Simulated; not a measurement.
Reactions of `O[SiH](F)[SiH](O)F`.

Isolated molecules relaxed with PBE0-D4/def2-TZVP; ΔE leaves out vibrations. CCSD(T)/CBS is the MP2 limit (def2-TZVPP, def2-QZVPP) plus CCSD(T) − MP2 in def2-TZVPP, frozen cores. This one scheme is used for every species. def2 core potentials past Kr. For Ge, I, Se outer-core shells are correlated without core-valence functions, which leaves a few kJ/mol of doubt a bond. Scalar relativity is left out up to krypton. One conformer a species, not always the lowest.

| reaction | CCSD(T)/CBS(def2) (kJ/mol) |
| --- | --- |
| `O[Si@H](F)[Si@H](O)F` + `C#[C][GeH2][OH]` → `[OH][GeH2][C]#C[SiH](O)F` + `O[SiH2]F` | ? |
| `O[Si@H](F)[Si@H](O)F` + HI → `O[SiH](F)I` + `O[SiH2]F` | ? |
| `O[Si@H](F)[Si@H](O)F` + H₂O → `O[SiH](O)F` + `O[SiH2]F` | -151 |
| `O[Si@H](F)[Si@H](O)F` + CH₃SH → `CS[SiH](O)F` + `O[SiH2]F` | -99 |
| `O[Si@H](F)[Si@H](O)F` + BH₃ → `B[SiH](O)F` + `O[SiH2]F` | -4 |
| `O[Si@H](F)[Si@H](O)F` + H₂ → `O[SiH2]F` + `O[SiH2]F` | -50 |
| `O[Si@H](F)[Si@H](O)F` + `BC` → `BC[SiH](O)F` + `O[SiH2]F` | ? |
| `O[Si@H](F)[Si@H](O)F` + H₂Se → `O[SiH](F)[SeH]` + `O[SiH2]F` | -100 |
| `O[Si@H](F)[Si@H](O)F` + `[SH][GeH3]` → `O[SiH](F)[S][GeH3]` + `O[SiH2]F` | -106 |

Task: Fill in the missing values. (Estimate.)

Result: The calculation gave: `O[Si@H](F)[Si@H](O)F` + `C#[C][GeH2][OH]` → `[OH][GeH2][C]#C[SiH](O)F` + `O[SiH2]F`: -78.7 kJ/mol; `O[Si@H](F)[Si@H](O)F` + HI → `O[SiH](F)I` + `O[SiH2]F`: -121.5 kJ/mol; `O[Si@H](F)[Si@H](O)F` + `BC` → `BC[SiH](O)F` + `O[SiH2]F`: -55.0 kJ/mol.

Largest T1 diagnostic: 0.013, for `O[Si@H](F)[Si@H](O)F`.

Wall-clock times of runs on species here (2 to 12 atoms): PBE0-D4/def2-TZVPP single point (19 runs), 0.05 to 3.6 s each on 2 to 4 threads, plus one NVIDIA H100 GPU for one of the runs; PBE0-D4/def2-TZVP vibrational analysis (17 runs), 0.15 s to 3.2 min each on 2 to 4 threads. They ran on various AMD EPYC, Arm Neoverse and Intel Xeon processors (where recorded). Some hosts and some GPUs were shared with other jobs. The program was a development build.
